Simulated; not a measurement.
Reactions of `CO[SiH](Cl)Cl`.

Gas-phase electronic energies from the program, PBE0-D4/def2-TZVP geometries. CCSD(T)/CBS adds triple-zeta CCSD(T) − MP2 to the extrapolated MP2 energy (def2 sets, frozen cores). This one scheme is used for every species. DFT in def2-TZVPP. Elements past krypton have def2 core potentials. For Mg, Mo, Se outer-core shells are correlated without core-valence functions, which leaves a few kJ/mol of doubt a bond. Scalar relativity is left out up to krypton. Each species was taken in one conformer, which may not be the lowest.

```csv
reaction,MP2/CBS(def2) (kcal/mol),ωB97X-V (kcal/mol),PBE-D4 (kcal/mol),CCSD(T)/CBS(def2) (kcal/mol)
`CO[SiH](Cl)Cl` + `[SiH3]NB[SeH]` → `CO[Si](Cl)(Cl)[SeH]` + `BN[SiH3]`,1.4,2.3,2.3,2.2
`CO[SiH](Cl)Cl` + `[OH][Mo]([OH])([F])([F])([F])[Cl]` → `C[O][Mo]([OH])([F])([F])([F])[Cl]` + `O[SiH](Cl)Cl`,-14.0,-9.4,-10.1,-11.6
`CO[SiH](Cl)Cl` + `O[SiH3]` → `CO[SiH](Cl)O[SiH3]` + HCl,-5.4,-6.0,-3.7,-6.6
`CO[SiH](Cl)Cl` + `[OH][Mg][SH]` → `C[S][Mg][OH]` + `O[SiH](Cl)Cl`,-5.8,-3.1,-4.8,-4.5
`CO[SiH](Cl)Cl` + `S[SiH2]Cl` → `Cl[SiH2]S[SiH](Cl)Cl` + CH₃OH,11.0,13.3,9.3,12.4
`CO[SiH](Cl)Cl` + `N[SiH](F)F` → `F[SiH](F)N[SiH](Cl)Cl` + CH₃OH,11.1,11.3,10.3,10.9
`CO[SiH](Cl)Cl` + H–F → `F[SiH](Cl)Cl` + CH₃OH,-4.9,-6.9,-6.5,-5.8
`CO[SiH](Cl)Cl` + `N[SiH3]` → `[SiH3]N[SiH](Cl)Cl` + CH₃OH,9.0,9.4,8.4,8.9
`CO[SiH](Cl)Cl` + H₂ → `Cl[SiH2]Cl` + CH₃OH,25.5,23.1,22.1,23.6
```

Largest T1 diagnostic: 0.025, for `[OH][Mo]([OH])([F])([F])([F])[Cl]`, so its coupled-cluster energy is less sure.

Wall-clock times of runs on species here (2 to 13 atoms): PBE0-D4/def2-TZVPP single point (23 runs), 0.05 to 11 s each on 2 to 4 threads, plus one NVIDIA H100 GPU for 6 of the runs; PBE0-D4/def2-TZVP vibrational analysis (16 runs), 0.15 s to 2.9 min each on 2 to 4 threads, plus one NVIDIA H100 GPU for one of the runs. They ran on various AMD EPYC and Arm Neoverse processors (where recorded). Some hosts and some GPUs were shared, and the program was a development build.
